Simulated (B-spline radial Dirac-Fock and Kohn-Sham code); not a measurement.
## Binding energies of Ac²⁹⁺ at several levels of theory

System: Ac²⁹⁺, configuration [Kr] 4d10 4f14.

The density-functional columns are spherical, spin-unpolarised Dirac-Kohn-Sham results without Breit or QED terms: −ε is minus the orbital energy of the initial state and ΔSCF the difference of two total energies. The reference in the last column comes from Dirac-Fock (average of configuration) total-energy differences with a finite nucleus, the Breit interaction including its frequency dependence, and self-energy and vacuum-polarisation corrections. All numbers are from a B-spline atomic structure program, in eV; a selection of levels is shown. For the 1s level of heavy atoms much of the gap between ΔSCF and the reference is the Breit and QED part, -654.6 eV here; for other levels the error of the functional can be larger.

```
level    LDA −ε  LDA ΔSCF  Dirac-Fock
    K  107517.3  108263.4    107613.7
   L1   20497.6   20652.5     20693.1
   L2   19799.3   19997.3     19927.0
   L3   16549.6   16709.3     16711.6
   M1    5701.7    5757.9      5823.0
   M2    5380.3    5440.3      5478.7
   M3    4635.8    4689.5      4735.3
   M4    4113.4    4175.7      4189.7
   M5    3959.2    4019.3      4038.1
   N1    1987.6    2018.5      2057.4
   N2    1843.0    1874.0      1903.4
   N3    1647.5    1676.4      1707.1
   N4    1412.8    1441.9      1459.1
   N5    1375.8    1404.3      1422.1
   N6    1067.8    1097.2      1096.2
   N7    1058.0    1087.3      1087.0
```

For the outermost level NIST gives 1030 ± 50 eV (theoretical); the differences from it are LDA −ε +28.03, LDA ΔSCF +57.25, Dirac-Fock +56.99 eV.

Values without a named source are computed, but for edge energies of neutral atoms, which are taken from tables.
